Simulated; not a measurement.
Reactions of ClFH₂OSeZr (`[OH][Zr]([F])([Cl])[SeH]`).

Computed with an electronic-structure code on PBE0-D4/def2-TZVP structures; ΔE is electronic, products minus reactants. CCSD(T)/CBS is the MP2 limit (def2-TZVPP, def2-QZVPP) plus CCSD(T) − MP2 in def2-TZVPP, frozen cores. This one scheme is used for every species. DFT in def2-TZVPP. def2 core potentials past Kr. For Se, Zr outer-core shells are correlated without core-valence functions, which leaves a few kJ/mol of doubt a bond. Scalar relativity is left out up to krypton. Each species was taken in one conformer, which may not be the lowest.

```tsv
reaction	r2SCAN-D4 (eV)	PBE0-D4 (eV)	HF/CBS(def2) (eV)	CCSD(T)/CBS(def2) (eV)
`[OH][Zr]([F])([Cl])[SeH]` + CH₃NH₂ → `C[NH][Zr]([OH])([F])[Cl]` + H₂Se	0.34	0.35	0.38	0.34
`[OH][Zr]([F])([Cl])[SeH]` + H–F → `[OH][Zr]([F])([F])[SeH]` + HCl	-0.18	-0.12	-0.18	-0.09
`[OH][Zr]([F])([Cl])[SeH]` + H–F → `[F][Zr]([F])([Cl])[SeH]` + H₂O	-0.45	-0.39	-0.40	-0.34
`[OH][Zr]([F])([Cl])[SeH]` + NH₃ → `[NH2][Zr]([OH])([F])[Cl]` + H₂Se	0.40	0.41	0.33	0.41
`[OH][Zr]([F])([Cl])[SeH]` + HCl → `[OH][Zr]([F])([Cl])[Cl]` + H₂Se	-0.64	-0.61	-0.76	-0.59
`[OH][Zr]([F])([Cl])[SeH]` + H₂O → `[OH][Zr]([OH])([F])[SeH]` + HCl	0.36	0.37	0.33	0.35
`[OH][Zr]([F])([Cl])[SeH]` + H₂S → `[OH][Zr]([F])([SH])[Cl]` + H₂Se	0.06	0.07	0.09	0.10
`[OH][Zr]([F])([Cl])[SeH]` + `CCO` → `CC[O][Zr]([OH])([F])[Cl]` + H₂Se	-0.46	-0.42	-0.55	-0.47
`[OH][Zr]([F])([Cl])[SeH]` + H–F → `[OH][Zr]([F])([F])[Cl]` + H₂Se	-0.84	-0.74	-0.95	-0.70
```

Largest T1 diagnostic: 0.017, for `[OH][Zr]([F])([SH])[Cl]`.

Wall-clock times of runs on species here (2 to 13 atoms): PBE0-D4/def2-TZVPP single point (18 runs), 0.15 to 13 s each on 2 to 4 threads, plus one NVIDIA H100 GPU for 2 of the runs; PBE0-D4/def2-TZVP vibrational analysis (15 runs), 0.8 s to 2.7 min each on 2 to 4 threads, plus one NVIDIA H100 GPU for 2 of the runs. They ran on various AMD EPYC and Arm Neoverse processors (where recorded). Some hosts and some GPUs were shared, so the times are rough. The program was a development build.
